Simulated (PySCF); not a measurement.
Molecule: `BrC(F)(Br)Br`, CBr3F.

Atom-mapped SMILES (the numbers label the heavy atoms): `[F:1][C:2]([Br:3])([Br:4])[Br:5]`.

Geometry PBE0-D3(BJ)/def2-SVP throughout; GIAO in PySCF, gas phase, one conformer, non-relativistic; equivalent atoms averaged; functional PBE0.

Question: How do the absolute shieldings σ depend on the basis set? (ppm; last column core-seconds on shared hosts with different chips, so compare them loosely)

Answer: 
```csv
basis set,functions,F1,C2,Br3/Br4/Br5,core-s
STO-3G,64,332.3,117.9,2362.1,5.8
pcSseg-0,93,171.1,33.4,1053.3,9.6
6-31G,99,161.7,58.0,1221.0,12
cc-pVDZ,109,184.2,44.5,1293.9,14
6-31G*,124,181.3,51.1,1273.9,16
def2-SVP,124,201.7,44.0,1258.7,14
aug-cc-pVDZ,154,178.6,48.5,1270.3,26
pcSseg-1,157,162.8,33.5,1073.3,30
cc-pVTZ,189,166.6,35.6,1255.7,38
def2-TZVP,206,164.4,32.8,1214.0,32
pcSseg-2,261,160.8,27.3,1137.9,39
```

Question: Which nucleus moves most, in ppm?

Answer: Br3/Br4/Br5 (bromine bonded to C): from 1053.3 ppm with pcSseg-0 to 2362.1 ppm with STO-3G. The smallest spread is 90.6 ppm, at C2.

Question: Taking the largest basis, pcSseg-2 (261 functions), as the yardstick, rank the others by their worst heavy-atom deviation.

Answer: pcSseg-1 64.5 ppm (157 functions), def2-TZVP 76.2 ppm (206 functions), 6-31G 83.2 ppm (99 functions), pcSseg-0 84.6 ppm (93 functions), cc-pVTZ 117.8 ppm (189 functions), def2-SVP 120.8 ppm (124 functions), aug-cc-pVDZ 132.4 ppm (154 functions), 6-31G* 136.1 ppm (124 functions), cc-pVDZ 156.0 ppm (109 functions), STO-3G 1224.2 ppm (64 functions).

Relativistic effects, spin–orbit coupling among them, are left out; they matter for Br and for the light atoms bonded to it.

A small basis that lands close on one nucleus may do so by chance; judge by the trend and by all nuclei.

Hardware for the timed runs behind this: one thread of Arm Neoverse V1 or Intel Xeon Platinum 8375C (where recorded). Some machines were shared with other jobs.
